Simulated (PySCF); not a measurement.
A species of formula C5H8OSi has this rotational fingerprint, computed with wB97X-D/def2-SVPD in PySCF (dipole) on a GFN2-xTB geometry, gas phase:

```
Rotational constants : A = 3775, B = 2080, C = 1430 MHz
Dipole components    : |μa| = 0.30 D, |μb| = 0.65 D, |μc| = 0.20 D
Inertial defect      : -23.57 u·Å²
κ                    : -0.45
```

Problem. Which structure is it? (One computed conformer of each.)
A. `C=C1[SiH2]OC=C1C`
B. `[CH3:1][C:2]#[C:3]/[CH:4]=[CH:5]/[O:6][SiH3:7]` with C4–C5–O6–Si7 0°
C. `[CH2:1]=[C:2]1[CH2:3][CH:4]=[CH:5][O:6][SiH2:7]1` with C1–C2–C3–C4 140°, C2–C3–C4–C5 28°, C4–C5–O6–Si7 -9°, C5–O6–Si7–C2 -5°
D. `[CH2:1]=[C:2]1[CH:3]=[CH:4][O:5][SiH2:6][CH2:7]1` with C1–C2–C3–C4 -158°, C3–C4–O5–Si6 3°, C4–O5–Si6–C7 -23°, O5–Si6–C7–C2 40°
E. `[SiH3:1][CH2:2][c:3]1[cH:4][cH:5][cH:6][o:7]1` with Si1–C2–C3–C4 98°
F. `[CH2:1]=[C:2]1[CH:3]=[CH:4][CH2:5][O:6][SiH2:7]1` with C1–C2–C3–C4 -179°, C3–C4–C5–O6 11°, C4–C5–O6–Si7 -29°, C5–O6–Si7–C2 29°

Solution. D. It is C=C1C=CO[SiH2]C1, an asymmetric top, point group C1. The candidates at the same level (rigid rotor, commonest isotopes):

| SMILES | A (MHz) | B (MHz) | C (MHz) | μa (D) | μb (D) | μc (D) | Δ (u·Å²) | point group | rotor |
| --- | --- | --- | --- | --- | --- | --- | --- | --- | --- |
| [SiH3]Cc1ccco1 | 5520 | 1302 | 1215 | 0.01 | 0.62 | 0.20 | -63.85 | C1 | near-prolate asymmetric top |
| C=C1[SiH2]OC=C1C | 3431 | 2203 | 1375 | 0.68 | 0.56 | 0.00 | -9.22 | Cs | asymmetric top |
| CC#C/C=C/O[SiH3] | 13228 | 658.6 | 634.4 | 0.21 | 0.39 | 0.01 | -8.89 | – | near-prolate asymmetric top |
| C=C1C=CCO[SiH2]1 | 3389 | 2301 | 1415 | 0.22 | 1.23 | 0.39 | -11.56 | C1 | asymmetric top |
| C=C1C=CO[SiH2]C1 | 3775 | 2080 | 1430 | 0.30 | 0.65 | 0.20 | -23.57 | C1 | asymmetric top |
| C=C1CC=CO[SiH2]1 | 3230 | 2378 | 1462 | 0.97 | 0.74 | 0.19 | -23.21 | C1 | asymmetric top |

`[SiH3]Cc1ccco1` has A 46 % too high; `C=C1C=CCO[SiH2]1` has B 11 % too high; `C=C1[SiH2]OC=C1C` has A 9 % too low; `C=C1CC=CO[SiH2]1` has A 14 % too low; `CC#C/C=C/O[SiH3]` has A 250 % too high. No structure here is proved a minimum.

Cost: 6 timed runs behind this (TDDFT wB97X-D/def2-SVPD; inputs of 15 atoms) needed 22 to 73 s of wall time each (median 39 s), on one thread of various AMD EPYC and Arm Neoverse processors (where recorded). Some hosts were shared with other jobs.
